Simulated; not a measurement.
Fractional charge and spin in the 6s shell of radon: the spin-up occupation runs from 0 to 1 and the spin-down occupation from 0 to 1; the fullest corner is Rn, [Xe] 4f14 5d10 6p6 6s(up 1, down 1). Method: scalar-relativistic Kohn-Sham, PBE, spin-polarised, spherical densities, finite nucleus; Fermi nuclear charge, rms radius of each element as measured or else 0.836 A^(1/3) + 0.57 fm; computed with a radial shooting solver on a logarithmic mesh with Libxc functionals. Energy (eV) minus the two flat planes that join the four corners (they meet along the diagonal where the two added fractions sum to one electron); zero is where a piecewise linear energy would lie.

down \ up       0     0.5       1
0           0.000  -1.295   0.000
0.5        -1.295   0.195  -1.185
1           0.000  -1.185   0.000

Corners above the fullest one (they belong to Rn+ and the next ion): (up 1, down 0) 26.494 eV, (up 0, down 1) 26.494 eV, (up 0, down 0) 63.703 eV. With half an added electron in each spin the energy lies 0.195 eV from the planes, and with half an added electron in spin up alone -1.295 eV. The planes are only a guide here: the flat-plane condition holds for ground states with one frontier orbital, while this shell lies below other occupied shells, so the corners above the fullest one are inner-hole states and not the ground states of those ions.

Time and hardware: 6 timed runs behind this took 0.27 to 0.29 s of wall time each (median 0.28 s), on one thread of Arm Neoverse V2. The hosts were shared with other jobs, which can slow a run.
